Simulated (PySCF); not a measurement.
A survey of ²⁹Si NMR shifts

Calculated, not measured (PySCF 2.14): shieldings: GIAO PBE0/pcSseg-1, structure optimised with GFN2-xTB. Non-relativistic, no solvent, one averaged value for each set of equivalent atoms, a single conformation.

Shieldings were converted by a linear fit to measured shifts: ²⁹Si: δ = 279.94 − 0.822σ (rms 8.9 ppm, 72 shifts, 25.8 ppm with the 6 outliers that the fit left out vs TMS, solution or neat liquid). A few per cent of atoms miss by over 2 rms, more outside the fitted compound classes.

**Question.** Give the ²⁹Si shifts of `CO[C@@H](C)[Si@H](Cl)C(C)C`, `F[C@H]1[SiH2]C[Si@H](P)C[SiH2]1`, `C[Si](C)(C)OC([SiH3])=C=S`, `CS/C([SiH3])=C/[SiH2]P`, `C=C[SiH2]S[Si](C)(C)C=O`, `c1coc([C@@H]2CC[SiH2]2)c1`, `[SiH3]C/C=C/[Si@H]1OCCS1`, `O[SiH](O)C1C[SiH2]C1`.

**Answer.** 
| compound | environment | δ (ppm) |
| --- | --- | --- |
| CO[C@@H](C)[Si@H](Cl)C(C)C | silicon bonded to 2 C, Cl, H | -0.5 |
| [F:1][C@H:2]1[SiH2:3][CH2:4][Si@H:5]([PH2:6])[CH2:7][SiH2:8]1 | Si5: silicon bonded to 2 C, P, H, in a 6-membered ring | -22.8 |
| [F:1][C@H:2]1[SiH2:3][CH2:4][Si@H:5]([PH2:6])[CH2:7][SiH2:8]1 | Si3/8: silicon bonded to 2 C, 2 H, in a 6-membered ring (×2) | -47.0 |
| [CH3:1][Si:2]([CH3:3])([CH3:4])[O:5][C:6]([SiH3:7])=[C:8]=[S:9] | Si2: silicon bonded to 3 C, O | 17.9 |
| [CH3:1][Si:2]([CH3:3])([CH3:4])[O:5][C:6]([SiH3:7])=[C:8]=[S:9] | Si7: silicon bonded to C, 3 H | -46.9 |
| [CH3:1][S:2]/[C:3]([SiH3:4])=[CH:5]/[SiH2:6][PH2:7] | Si6: silicon bonded to C, P, 2 H | -65.0 |
| [CH3:1][S:2]/[C:3]([SiH3:4])=[CH:5]/[SiH2:6][PH2:7] | Si4: silicon bonded to C, 3 H | -70.6 |
| [CH2:1]=[CH:2][SiH2:3][S:4][Si:5]([CH3:6])([CH3:7])[CH:8]=[O:9] | Si5: silicon bonded to 3 C, S | -6.7 |
| [CH2:1]=[CH:2][SiH2:3][S:4][Si:5]([CH3:6])([CH3:7])[CH:8]=[O:9] | Si3: silicon bonded to C, S, 2 H | -34.9 |
| c1coc([C@@H]2CC[SiH2]2)c1 | silicon bonded to 2 C, 2 H, in a 4-membered ring | -29.4 |
| [SiH3:1][CH2:2]/[CH:3]=[CH:4]/[Si@H:5]1[O:6][CH2:7][CH2:8][S:9]1 | Si5: silicon bonded to C, O, S, H, in a 5-membered ring | 1.3 |
| [SiH3:1][CH2:2]/[CH:3]=[CH:4]/[Si@H:5]1[O:6][CH2:7][CH2:8][S:9]1 | Si1: silicon bonded to C, 3 H | -63.6 |
| [OH:1][SiH:2]([OH:3])[CH:4]1[CH2:5][SiH2:6][CH2:7]1 | Si2: silicon bonded to C, 2 O, H | -26.8 |
| [OH:1][SiH:2]([OH:3])[CH:4]1[CH2:5][SiH2:6][CH2:7]1 | Si6: silicon bonded to 2 C, 2 H, in a 4-membered ring | -29.3 |

Timing: 8 timed runs behind this (PBE0/pcSseg-1 NMR shielding; inputs of 17 to 24 atoms) took 32 s to 2.6 min of wall time each (median 78 s), on one thread of various AMD EPYC, Arm Neoverse and Intel Xeon processors. The hosts were shared with other jobs, which can slow a run.
